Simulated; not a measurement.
Consider the ligand exchange at a B–C bond: `OBC=S` + `N[SiH3]` → `OBN[SiH3]` + `C=S`.

Isolated molecules relaxed with PBE0-D4/def2-TZVP; ΔE leaves out vibrations. CCSD(T)/CBS adds triple-zeta CCSD(T) − MP2 to the extrapolated MP2 energy (def2 sets, frozen cores). This one scheme is used for every species. DFT in def2-TZVPP. B3LYP here is the variant with VWN-RPA as its local correlation; programs differ in this. Each species was taken in one conformer, which may not be the lowest.

```tsv
level	ΔE (kcal/mol)	difference from CCSD(T)/CBS
PBE-D4	-23.7	1.1
B3LYP-D4	-25.0	-0.2
r2SCANh-D4	-25.2	-0.4
BHLYP-D4	-25.8	-1.0
ωB97M-V	-25.1	-0.3
B3LYP	-24.4	0.4
LC-ωPBE	-24.7	0.1
CCSD(T)/def2-TZVPP	-25.0	-0.2
MP2/CBS(def2)	-24.8	0.0
CCSD/CBS(def2)	-25.0	-0.2
CCSD(T)/CBS	-24.8	0
```

Largest T1 diagnostic among the species: 0.016.

Leaving LDA and LC-ωPBE aside and taking each functional with its dispersion term where it has one, the values, not all of them listed here, spread over 2.1 kcal/mol, from BHLYP-D4 to revPBE-D4. LDA lies −1.5 kcal/mol from PBE without D4. At CCSD(T), def2-SVP lies −2.3 kcal/mol from the extrapolated value and def2-TZVPP −0.2 kcal/mol. From PBE to PBE0 (25 % exact exchange), in def2-TZVPP and without D4, ΔE moves by −0.8 kcal/mol.

CCSD(T)/CBS has its own doubt, a few kJ/mol and more with outer-core shells, so smaller differences from it don't rank the levels.

Wall-clock times of runs on species here (4 to 10 atoms): revPBE-D4/def2-TZVPP single point (4 runs), 0.55 to 2.2 s each; LC-wPBE/def2-TZVPP single point (4 runs), 0.7 to 2.4 s each; B97M-V/def2-TZVPP single point (4 runs), 2 to 8.5 s each; PBE0-D4/def2-TZVP vibrational analysis (4 runs), 12 to 93 s each. They ran on 2 to 4 threads of various Arm Neoverse and Intel Xeon processors. The hosts were shared, and the program was a development build.
